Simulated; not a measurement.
Species: neutral silicon. Configuration: [Ne] 3s2 3p2. Method: scalar-relativistic Kohn-Sham, Wu-Cohen GGA, spin-polarised, spherical densities, point nucleus; open shells are filled with parallel spins first; computed with a radial shooting solver on a logarithmic mesh with Libxc functionals.

Unscreened Slater integrals over Kohn-Sham orbitals (eV). They are taken over the spin-up orbitals.

integral,value
"F0(3p,3p)",9.0290
"F2(3p,3p)",4.4997
"F0(3p,3s)",10.007
"G1(3p,3s)",6.3905
"F0(3p,2p)",12.448
"F2(3p,2p)",1.6705
"G0(3p,2p)",0.65732
"G2(3p,2p)",0.62962
"F0(3p,2s)",12.367
"G1(3p,2s)",0.51025
"F0(3s,3s)",11.372
"F0(3s,2p)",15.207
"G1(3s,2p)",0.98124
"F0(3s,2s)",15.126
"G0(3s,2s)",0.78016
"F0(2p,2p)",46.592
"F2(2p,2p)",21.337
"F0(2p,2s)",44.662
"G1(2p,2s)",26.640
"F0(2s,2s)",43.421

Derived for the open shells (J is the average intra-shell exchange parameter used in DFT+U). 3p: J = F2/5 = 0.8999 eV; in LS coupling 1D lies 6 F2/25 = 1.080 eV above 3P.

Timing: the calculation behind this needed 0.17 s on one thread of Arm Neoverse N1. The host was shared, so the time is rough.
